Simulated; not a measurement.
trans-PtI2(PMe2H)2 (C4H14I2P2Pt), relaxed as a singlet with RKS r2SCAN-D4/def2-SVP, starting from the GFN2-xTB geometry. Force threshold 0.03 eV/Å.

In the def2 sets I, Pt take a core potential; there is no spin–orbit coupling.

Start:

| atom | x (Å) | y (Å) | z (Å) |
| --- | --- | --- | --- |
| Pt1 | 0.004 | 0.029 | -0.026 |
| I2 | -0.119 | -1.862 | -1.812 |
| P3 | -2.262 | 0.257 | -0.154 |
| C4 | -2.947 | 0.757 | -1.768 |
| C5 | -3.271 | -1.190 | 0.307 |
| H6 | -2.849 | 1.222 | 0.661 |
| H7 | -2.503 | 1.705 | -2.073 |
| H8 | -4.028 | 0.870 | -1.690 |
| H9 | -2.709 | 0.000 | -2.515 |
| H10 | -3.046 | -2.020 | -0.363 |
| H11 | -3.036 | -1.488 | 1.329 |
| H12 | -4.329 | -0.938 | 0.236 |
| I13 | 0.124 | 1.874 | 1.806 |
| P14 | 2.267 | -0.209 | 0.109 |
| C15 | 3.314 | 1.251 | -0.206 |
| C16 | 2.900 | -0.848 | 1.695 |
| H17 | 2.863 | -1.115 | -0.765 |
| H18 | 3.103 | 1.643 | -1.202 |
| H19 | 4.365 | 0.970 | -0.141 |
| H20 | 3.094 | 2.024 | 0.530 |
| H21 | 2.651 | -0.148 | 2.493 |
| H22 | 2.432 | -1.810 | 1.912 |
| H23 | 3.981 | -0.974 | 1.640 |

```csv
step,energy (eV),largest force component (eV/Å),SCF passes
1,-42403.9816,0.676,20
2,-42404.0736,0.504,20
3,-42404.1093,0.067,21
4,-42404.1107,0.038,21
5,-42404.1113,0.015,21
```

Force components are those of the run's own axes.

End:

```xyz
23

Pt    0.0036    0.0252   -0.0235
I    -0.1249   -1.8791   -1.8753
P    -2.2928    0.2702   -0.1516
C    -2.9441    0.7813   -1.7810
C    -3.2641   -1.2044    0.3198
H    -2.8127    1.2694    0.7128
H    -2.4796    1.7358   -2.0690
H    -4.0385    0.8972   -1.7508
H    -2.6636    0.0183   -2.5225
H    -2.9912   -2.0301   -0.3545
H    -3.0023   -1.4918    1.3487
H    -4.3446   -1.0033    0.2557
I     0.1281    1.9073    1.8504
P     2.2982   -0.2323    0.1156
C     3.3013    1.2559   -0.2306
C     2.9030   -0.8631    1.7207
H     2.8251   -1.1763   -0.8046
H     3.0618    1.6237   -1.2392
H     4.3768    1.0297   -0.1654
H     3.0318    2.0349    0.4981
H     2.6077   -0.1511    2.5060
H     2.4239   -1.8313    1.9277
H     3.9970   -0.9862    1.7125
```

By distances, no bond broke or formed. The bond that changes most is Pt1–I2, from 2.60 to 2.66 Å (atoms count from 1).

No frequencies were taken in this run, so the end may be a saddle point.

Run time 28 s (6 threads of Intel Xeon on a shared host).
